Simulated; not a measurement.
cis-Zr(NHMe2)2Cl4 (C₄H₁₄Cl₄N₂Zr). Charge 0, multiplicity 3. Geometry r2SCAN-D4/def2-SVP, that of the neutral singlet; atoms count from 1.

```
atom   x (Å)   y (Å)   z (Å)
 Zr1   0.424  -1.316   0.996
  N2   0.332  -0.690  -1.418
  C3  -0.925  -0.254  -2.042
  C4   1.008  -1.690  -2.272
  H5   0.970   0.111  -1.371
  H6  -1.372   0.579  -1.480
  H7  -1.644  -1.084  -2.036
  H8  -0.760   0.078  -3.083
  H9   1.133  -1.306  -3.300
 H10   1.992  -1.928  -1.849
 H11   0.409  -2.610  -2.301
Cl12   0.615  -1.417   3.360
 N13  -0.428   1.020   1.164
 C14   0.365   2.145   0.648
 C15  -0.949   1.335   2.511
 H16  -1.254   0.901   0.568
 H17   0.658   1.970  -0.397
 H18   1.286   2.243   1.237
 H19  -0.203   3.091   0.700
 H20  -1.503   2.291   2.502
 H21  -1.616   0.529   2.843
 H22  -0.112   1.408   3.218
Cl23   0.975  -3.555   0.430
Cl24   2.589  -0.268   0.604
Cl25  -1.988  -1.583   0.768
```

In the def2 sets Zr takes a core potential; there is no spin–orbit coupling. At PBE0-D4/def2-TZVP a singlet of charge 0 lies 4.85 eV below the triplet at the same geometry.

(1) Estimate the Mulliken populations from the PBE0/def2-TZVP orbitals of the program.

(2) Where does the spin sit?

(3) And the Mayer bond orders between heavy atoms (over 0.3)?

## Answers

(1) 
```csv
atom,charge (e),spin (α − β),d electrons
Zr1,0.87,0.92,2.29
N2,-0.35,-0.01,–
C3,-0.30,0.00,–
C4,-0.31,0.01,–
H5,0.24,0.00,–
H6,0.13,0.00,–
H7,0.17,0.00,–
H8,0.13,0.00,–
H9,0.13,0.01,–
H10,0.18,0.00,–
H11,0.16,0.00,–
Cl12,-0.21,0.45,–
N13,-0.35,-0.01,–
C14,-0.29,0.00,–
C15,-0.31,0.01,–
H16,0.24,0.00,–
H17,0.13,0.00,–
H18,0.17,0.00,–
H19,0.13,0.00,–
H20,0.13,0.00,–
H21,0.18,0.00,–
H22,0.16,0.00,–
Cl23,-0.20,0.47,–
Cl24,-0.41,0.08,–
Cl25,-0.41,0.07,–
```
Mulliken values depend strongly on the basis.

(2) Summed by element: Zr 0.92, N -0.03, C 0.03, H 0.01, Cl 1.08, of 2 unpaired in all. Largest on single atoms: Zr1 0.92, Cl23 0.47, Cl12 0.45.

(3) Zr1–N2 0.32 (2.49 Å); Zr1–Cl12 0.71 (2.37 Å); Zr1–N13 0.32 (2.49 Å); Zr1–Cl23 0.71 (2.37 Å); Zr1–Cl24 0.86 (2.44 Å); Zr1–Cl25 0.87 (2.44 Å); N2–C3 0.95 (1.47 Å); N2–C4 0.94 (1.48 Å); N13–C14 0.94 (1.47 Å); N13–C15 0.94 (1.48 Å).
